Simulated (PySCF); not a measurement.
A mixed set of molecules.

All values: PBE0/def2-SVPD (PySCF) at GFN2-xTB geometries, gas phase, one conformer each. Core orbitals are frozen in the response; Δα² is half the sum of the squared differences of the principal polarisabilities.

(1) Rank by HOMO–LUMO gap, highest first.
A. `CC1=CC[P@@H](=O)C1`
B. `CN(C)[SiH3]`
C. `N#C[C@@H]1OC[C@@]12CO[C@H]2F`
D. `OCC1=CCCC1`
E. `N(=C)C(=C)O[SiH2]C=O`
F. `C#C[SiH2]N(C)C`

(2) Rank by dipole moment, highest first.
A. `[N:1]#[C:2][C@@H:3]1[CH2:4][CH2:5][C@H:6]2[O:7][C@H:8]2[CH2:9]1` with C2–C3–C4–C5 -55°, C3–C4–C5–C6 -52°, C4–C5–C6–O7 -48°, C5–C6–O7–C8 111°
B. `[CH:1]#[C:2][SiH2:3][N:4]([CH3:5])[CH3:6]` with C2–Si3–N4–C5 -42°
C. `[NH2:1][C:2](=[O:3])[C:4]1=[CH:5][CH2:6][CH2:7][CH:8]=[CH:9]1` with H–N1–C2–O3 4° and 170°, N1–C2–C4–C5 157°, C4–C5–C6–C7 31°, C5–C6–C7–C8 -45°, C6–C7–C8–C9 33°, C2–C4–C9–C8 165°
D. `[CH2:1]=[N:2][C:3](=[CH2:4])[O:5][SiH2:6][CH:7]=[O:8]` with C1–N2–C3–C4 38°, N2–C3–O5–Si6 4°, C3–O5–Si6–C7 -26°, O5–Si6–C7–O8 126°
E. `N#C[C@@H]1OC[C@@]12CO[C@H]2F`
F. `[CH3:1][C:2]1=[CH:3][CH2:4][P@@H:5](=[O:6])[CH2:7]1` with C2–C3–C4–P5 18°, C3–C4–P5–O6 -150°, C4–P5–C7–C2 23°, C1–C2–C7–P5 163°

(3) Rank by polarisability anisotropy Δα, lowest first.
A. `[CH3:1][C:2]1=[CH:3][CH2:4][P@@H:5](=[O:6])[CH2:7]1` with C2–C3–C4–P5 18°, C3–C4–P5–O6 -150°, C4–P5–C7–C2 23°, C1–C2–C7–P5 163°
B. `[CH2:1]=[N:2][C:3](=[CH2:4])[O:5][SiH2:6][CH:7]=[O:8]` with C1–N2–C3–C4 38°, N2–C3–O5–Si6 4°, C3–O5–Si6–C7 -26°, O5–Si6–C7–O8 126°
C. `CN(C)[SiH3]`
D. `[CH:1]#[C:2][SiH2:3][N:4]([CH3:5])[CH3:6]` with C2–Si3–N4–C5 -42°
E. `[NH2:1][C:2](=[O:3])[C:4]1=[CH:5][CH2:6][CH2:7][CH:8]=[CH:9]1` with H–N1–C2–O3 4° and 170°, N1–C2–C4–C5 157°, C4–C5–C6–C7 31°, C5–C6–C7–C8 -45°, C6–C7–C8–C9 33°, C2–C4–C9–C8 165°
F. `[OH:1][c:2]1[cH:3][n:4][s:5][cH:6]1` with H–O1–C2–C3 180°

Results:

(1) C (8.06 eV), A (7.39 eV), D (7.25 eV), B (6.72 eV), F (6.23 eV), E (4.42 eV).

(2) E (4.93 D), F (4.59 D), C (3.89 D), D (2.70 D), A (2.33 D), B (0.75 D).

(3) C (1.76 Å³), A (3.97 Å³), D (4.57 Å³), F (4.94 Å³), B (5.91 Å³), E (6.72 Å³).

All values together:

```
                      SMILES    formula  μ (D)  HOMO (eV)  LUMO (eV)  α (Å³)  Δα (Å³)  electrons  α per electron (Å³)
          CC1=CC[P@@H](=O)C1     C5H9OP   4.59      -7.40      -0.01   12.06     3.97         62                0.194
          C=NC(=C)O[SiH2]C=O  C4H7NO2Si   2.70      -6.47      -2.05   13.75     5.91         68                0.202
              C#C[SiH2]N(C)C    C4H9NSi   0.75      -6.40      -0.16   12.01     4.57         54                0.222
         FCO/C(F)=C\C(F)(F)F    C4H3F5O   3.03      -8.03      -0.56    8.72     4.14         80                0.109
                 CN(C)[SiH3]    C2H9NSi   0.80      -6.33       0.40    9.15     1.76         42                0.218
N#C[C@@H]1OC[C@@]12CO[C@H]2F   C6H6FNO2   4.93      -8.63      -0.56   11.11     2.85         74                0.150
 N#C[C@@H]1CC[C@H]2O[C@H]2C1     C7H9NO   2.33      -8.14       0.32   11.91     1.24         66                0.180
                    Oc1cnsc1    C3H3NOS   3.20      -6.96      -0.97    9.06     4.94         52                0.174
                  OCC1=CCCC1     C6H10O   1.73      -6.98       0.28   10.96     3.45         54                0.203
            NC(=O)C1=CCCC=C1     C7H9NO   3.89      -6.53      -1.33   13.57     6.72         66                0.206
```

Conformers: `[CH3:1][C:2]1=[CH:3][CH2:4][P@@H:5](=[O:6])[CH2:7]1` with C2–C3–C4–P5 18°, C3–C4–P5–O6 -150°, C4–P5–C7–C2 23°, C1–C2–C7–P5 163°; `[CH2:1]=[N:2][C:3](=[CH2:4])[O:5][SiH2:6][CH:7]=[O:8]` with C1–N2–C3–C4 38°, N2–C3–O5–Si6 4°, C3–O5–Si6–C7 -26°, O5–Si6–C7–O8 126°; `[CH:1]#[C:2][SiH2:3][N:4]([CH3:5])[CH3:6]` with C2–Si3–N4–C5 -42°; `[F:1][CH2:2][O:3]/[C:4]([F:5])=[CH:6]\[C:7]([F:8])([F:9])[F:10]` with F1–C2–O3–C4 71°, C2–O3–C4–F5 14°; `[N:1]#[C:2][C@@H:3]1[CH2:4][CH2:5][C@H:6]2[O:7][C@H:8]2[CH2:9]1` with C2–C3–C4–C5 -55°, C3–C4–C5–C6 -52°, C4–C5–C6–O7 -48°, C5–C6–O7–C8 111°; `[OH:1][c:2]1[cH:3][n:4][s:5][cH:6]1` with H–O1–C2–C3 180°; `[OH:1][CH2:2][C:3]1=[CH:4][CH2:5][CH2:6][CH2:7]1` with H–O1–C2–C3 56°, O1–C2–C3–C4 -117°, C3–C4–C5–C6 -13°, C4–C5–C6–C7 20°, C5–C6–C7–C3 -19°, C2–C3–C7–C6 -167°; `[NH2:1][C:2](=[O:3])[C:4]1=[CH:5][CH2:6][CH2:7][CH:8]=[CH:9]1` with H–N1–C2–O3 4° and 170°, N1–C2–C4–C5 157°, C4–C5–C6–C7 31°, C5–C6–C7–C8 -45°, C6–C7–C8–C9 33°, C2–C4–C9–C8 165°.

How closely does the mean polarisability follow the number of electrons in this set?

The correlation coefficient is 0.22; α per electron runs from 0.109 to 0.222 Å³.

Run times: 10 timed runs behind this (TDDFT PBE0/def2-SVPD; inputs of 9 to 18 atoms) took 9.4 s to 3.4 min of wall time each (median 48 s), on one thread of various Arm Neoverse and Intel Xeon processors (where recorded). Some hosts were shared with other jobs.
